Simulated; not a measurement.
Reaction (cleavage of the Si–Ge bond): `F[CH](F)[GeH2][SiH3]` + `N[SiH](N)Cl` → `N[SiH](Cl)N[SiH3]` + `F[CH](F)[GeH3]`

Program: an electronic-structure code. Geometries: PBE0-D4/def2-TZVP. ΔE: electronic, gas phase. CCSD(T)/CBS adds triple-zeta CCSD(T) − MP2 to the extrapolated MP2 energy (def2 sets, frozen cores). For Ge outer-core shells are correlated without core-valence functions, which leaves a few kJ/mol of doubt a bond. Scalar relativity is left out up to krypton. One conformer a species, not always the lowest.

```
               species  CCSD(T)/CBS(def2) energy (Eh)
`F[CH](F)[GeH2][SiH3]`                    -2606.41111
         `N[SiH](N)Cl`                     -861.39897
   `N[SiH](Cl)N[SiH3]`                    -1151.69942
      `F[CH](F)[GeH3]`                    -2316.12324
```

(1) Work out ΔE.

Largest T1 diagnostic among the species: 0.012.

## Answers

(1) ΔE = (-1151.69942) + (-2316.12324) − (-2606.41111) − (-861.39897) = -0.01258 Eh = -33.0 kJ/mol.

From PBE to PBE0 (25 % exact exchange), in def2-TZVPP and without D4, ΔE moves by −5.5 kJ/mol. In def2-TZVPP, CCSD(T) changes the Hartree–Fock value by +11.0 kJ/mol (the triples alone add +0.9 kJ/mol) and MP2 changes it by +6.1 kJ/mol. The D4 term adds −4.4 kJ/mol with B3LYP and −2.3 kJ/mol with PBE0; it sums over pairs of atoms, weighted by their polarisabilities, and B3LYP, whose exchange is more repulsive, gets the larger term.

B3LYP here is the variant with VWN-RPA as its local correlation; programs differ in this.

Wall times of runs on species here (8 to 12 atoms): PBE0-D4/def2-TZVPP single point (4 runs), 3.8 to 6 s each on 2 to 4 threads; PBE0-D4/def2-TZVP vibrational analysis (2 runs), 2.2 to 2.4 min each on 2 threads. They ran on various AMD EPYC and Arm Neoverse processors (where recorded). Some hosts were shared, so the times are rough. The program was a development build.
